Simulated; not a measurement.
## Nudged elastic band run: CH2BCl2F

Input file:

```yaml
crystal:
  periodic: [false, false, false]
  atoms:
    - { symbol: F, position_ang: [1.694171, -0.966069, 0.030895] }
    - { symbol: B, position_ang: [0.397957, -0.773456, 0.19239] }
    - { symbol: Cl, position_ang: [-0.557549, -2.106839, 0.829934] }
    - { symbol: C, position_ang: [-0.318727, 0.575044, -0.15353] }
    - { symbol: Cl, position_ang: [0.775655, 1.829657, -0.796019] }
    - { symbol: H, position_ang: [-0.815312, 0.975956, 0.744377] }
    - { symbol: H, position_ang: [-1.114996, 0.397708, -0.893746] }
basis:
  gaussian: { orbitals: cc-pVDZ }
hamiltonian:
  xc: pbe0
  dispersion: d4
neb:
  order_check: false
  images: 7
  f_tol: 0.2
  max_iterations: 60
  final_atoms:
    - { symbol: F, position_ang: [-0.78271825, -1.68383922, 0.6577671] }
    - { symbol: B, position_ang: [0.16586003, -0.8421434, 0.25266172] }
    - { symbol: Cl, position_ang: [1.81330496, -1.41974335, 0.2369745] }
    - { symbol: C, position_ang: [-0.29033692, 0.59764167, -0.17134757] }
    - { symbol: Cl, position_ang: [0.99891459, 1.68920611, -0.73087084] }
    - { symbol: H, position_ang: [-0.80034707, 1.07607815, 0.6809801] }
    - { symbol: H, position_ang: [-1.04347835, 0.51480103, -0.971864] }
  initial_path:
    images:
      - { positions_ang: [[1.694171, -0.966069, 0.030895], [0.397957, -0.773456, 0.19239], [-0.557549, -2.106839, 0.829934], [-0.318727, 0.575044, -0.15353], [0.775655, 1.829657, -0.796019], [-0.815312, 0.975956, 0.744377], [-1.114996, 0.397708, -0.893746]] }
      - { positions_ang: [[1.57027617, -0.94900246, 0.39723675], [0.38013189, -0.76860864, 0.21587104], [-0.42615739, -2.14328894, 0.43528678], [-0.30066301, 0.59580304, -0.13404484], [0.62744725, 1.66497872, -1.01838992], [-0.60478901, 1.0872007, 0.73294061], [-1.18504691, 0.44491859, -0.67459942]] }
      - { positions_ang: [[1.44638133, -0.93193592, 0.7635785], [0.36230678, -0.76376129, 0.23935208], [-0.29476578, -2.17973889, 0.04063956], [-0.28259901, 0.61656208, -0.11455969], [0.4792395, 1.50030044, -1.24076085], [-0.39426601, 1.19844541, 0.72150423], [-1.25509781, 0.49212917, -0.45545283]] }
      - { positions_ang: [[1.3224865, -0.91486939, 1.12992026], [0.34448166, -0.75891393, 0.26283312], [-0.16337417, -2.21618883, -0.35400766], [-0.26453502, 0.63732112, -0.09507453], [0.33103175, 1.33562215, -1.46313177], [-0.18374302, 1.30969011, 0.71006784], [-1.32514872, 0.53933976, -0.23630625]] }
      - { positions_ang: [[1.19859167, -0.89780285, 1.49626201], [0.32665655, -0.75406657, 0.28631416], [-0.03198255, -2.25263877, -0.74865488], [-0.24647103, 0.65808016, -0.07558937], [0.182824, 1.17094387, -1.6855027], [0.02677998, 1.42093482, 0.69863145], [-1.39519962, 0.58655034, -0.01715966]] }
      - { positions_ang: [[0.70326419, -1.09431194, 1.28663828], [0.28645742, -0.77608578, 0.27790105], [0.42933933, -2.04441491, -0.50224754], [-0.2574375, 0.64297054, -0.09952892], [0.38684665, 1.30050943, -1.44684473], [-0.18000178, 1.33472065, 0.69421862], [-1.3072693, 0.56861301, -0.25583575]] }
      - { positions_ang: [[0.20793671, -1.29082104, 1.07701455], [0.24625829, -0.79810499, 0.26948794], [0.89066121, -1.83619106, -0.25584019], [-0.26840397, 0.62786092, -0.12346847], [0.5908693, 1.43007499, -1.20818677], [-0.38678355, 1.24850649, 0.68980578], [-1.21933898, 0.55067569, -0.49451183]] }
      - { positions_ang: [[-0.28739077, -1.48733013, 0.86739083], [0.20605916, -0.8201242, 0.26107483], [1.35198308, -1.6279672, -0.00943284], [-0.27937045, 0.6127513, -0.14740802], [0.79489194, 1.55964055, -0.96952881], [-0.59356531, 1.16229232, 0.68539294], [-1.13140866, 0.53273836, -0.73318792]] }
      - { positions_ang: [[-0.78271825, -1.68383922, 0.6577671], [0.16586003, -0.8421434, 0.25266172], [1.81330496, -1.41974335, 0.2369745], [-0.29033692, 0.59764167, -0.17134757], [0.99891459, 1.68920611, -0.73087084], [-0.80034707, 1.07607815, 0.6809801], [-1.04347835, 0.51480103, -0.971864]] }
```

Run as:

```bash
$ dft run input.yaml --threads 1 --pin off --max-ram 2048MiB --backend cpu --events-out ev --progress --plain --runs-dir out
```

Output, in part (warnings, iteration lines, the closing report on the highest movable image, with atoms numbered from 0):

```
NEB end point (image 0): max|allowed force component| = 1.821e-3 eV/Å (the criterion of neb.relax_end_points is 4.000e-2)
NEB end point (image 8): max|allowed force component| = 5.952e-3 eV/Å (the criterion of neb.relax_end_points is 4.000e-2)
NEB iter   1: max|band force component| = 7.321e1 eV/Å  barrier→ = 21.0036 eV  barrier← = 20.9775 eV  Δτ_max = 0.2000 Å  (228 SCF iters)
NEB iter   2: max|band force component| = 1.510e1 eV/Å  barrier→ = 4.9422 eV  barrier← = 4.9162 eV  Δτ_max = 0.2000 Å  (211 SCF iters)
NEB iter   3: max|band force component| = 9.035e0 eV/Å  barrier→ = 2.0932 eV  barrier← = 2.0672 eV  Δτ_max = 0.1937 Å  (206 SCF iters)
NEB iter   4: max|band force component| = 4.210e0 eV/Å  barrier→ = 0.6855 eV  barrier← = 0.6594 eV  Δτ_max = 0.1842 Å  (225 SCF iters)
NEB iter   5: max|band force component| = 1.810e0 eV/Å  barrier→ = 0.2040 eV  barrier← = 0.1780 eV  Δτ_max = 0.1114 Å  (217 SCF iters)
NEB iter   6: max|band force component| = 6.532e-1 eV/Å  barrier→ = 0.0724 eV  barrier← = 0.0464 eV  Δτ_max = 0.0503 Å  (208 SCF iters)
NEB iter   7: max|band force component| = 4.024e-1 eV/Å  barrier→ = 0.0573 eV  barrier← = 0.0313 eV  CI = image 6  Δτ_max = 0.0335 Å  (200 SCF iters)
NEB iter   8: max|band force component| = 2.316e-1 eV/Å  barrier→ = 0.0542 eV  barrier← = 0.0282 eV  CI = image 6  Δτ_max = 0.0063 Å  (202 SCF iters)
NEB iter   9: max|band force component| = 3.132e-2 eV/Å  barrier→ = 0.0529 eV  barrier← = 0.0269 eV  CI = image 6  Δτ_max = 0.0000 Å  (350 SCF iters)
Total energy: -29498.52645782 eV, -1084.0508525053 hartree
Atom 0 at     0.215378    -1.129553     1.621599 Å, force    -0.015865    -0.010280     0.002479 eV/Å
Atom 1 at     0.252877    -0.786655     0.338530 Å, force     0.013150     0.016827    -0.013794 eV/Å
Atom 2 at     0.903445    -1.952724    -0.792871 Å, force    -0.000481    -0.000326     0.006336 eV/Å
Atom 3 at    -0.321654     0.608381    -0.105624 Å, force     0.034250     0.012310    -0.002699 eV/Å
Atom 4 at     0.779477     1.447861    -1.241924 Å, force    -0.018010    -0.011082     0.005813 eV/Å
Atom 5 at    -0.483035     1.268902     0.757428 Å, force    -0.003141    -0.005164    -0.005144 eV/Å
Atom 6 at    -1.285289     0.475788    -0.622836 Å, force    -0.009902    -0.002285     0.007009 eV/Å
Dipole moment:    -0.310472     0.052174     0.135378 e Å
```

The run converged. The threshold of 0.2 eV/Å is loose, so the images may lie well off the minimum-energy path. Beside the main top the profile has a ripple of under 15 meV (maxima at images 3, 6), which may be a very shallow well or noise. Another band between the same ends (7 images) ends at a top of the same energy, where a vibrational analysis finds 1 clearly imaginary mode.

Final band (atoms are numbered from 1 in the order of the input):

```
image  path coordinate (Å)  energy (kJ/mol)  dihedral Cl3–B2–C4–Cl5 (°)
    0                 0.00              0.0                        -180
    1                 0.56              1.3                        -159
    2                 1.11              3.7                        -137
    3                 1.67              4.3                        -114
    4                 2.22              3.4                         -91
    5                 2.78              4.7                         -69
    6                 3.33              5.1                         -47
    7                 3.91              3.4                         -23
    8                 4.50              2.5                           1
```

The run took 3.2 min on 1 thread of AMD EPYC 7R13 Processor (Zen 3) (shared host), peak memory 0.21 GiB.
